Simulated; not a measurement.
Isoelectronic series with 38 electrons, all held in the configuration [Kr] 4d2, which need not be the ground one along the series. Method: scalar-relativistic Kohn-Sham, PBE, spin-polarised, spherical densities, finite nucleus; open shells are filled with parallel spins first (spin-orbit coupling, left out, can overturn this in heavy ions); Fermi nuclear charge, rms radius of each element as measured or else 0.836 A^(1/3) + 0.57 fm; computed with a radial shooting solver on a logarithmic mesh with Libxc functionals. Total energies (hartree) and orbital eigenvalues (Ry) (* marks an orbital that is empty in some or all of the ions):

ion,E (hartree),4d down*,4d up,4p down,4p up,4s down
Cm58+,-28528.0490,-264.3106,-264.9663,-292.6443,-293.2995,-325.9115
Es61+,-30742.2001,-290.0381,-290.7232,-320.9819,-321.6663,-359.2155
No64+,-33074.6582,-316.9775,-317.6924,-350.7527,-351.4667,-394.7132
Db67+,-35532.8951,-345.1363,-345.8812,-381.9831,-382.7271,-432.5540
Hs70+,-38126.7985,-374.5213,-375.2967,-414.7006,-415.4752,-472.9270
Rg73+,-40863.9528,-405.1413,-405.9477,-448.9361,-449.7417,-516.0007
Fl76+,-43758.3199,-437.0035,-437.8414,-484.7199,-485.5572,-562.0381
Ts79+,-46824.1796,-470.1162,-470.9863,-522.0852,-522.9548,-611.3197

Timing: 8 timed runs behind this needed 0.21 to 0.23 s of wall time each (median 0.21 s), on one thread (processor not recorded).
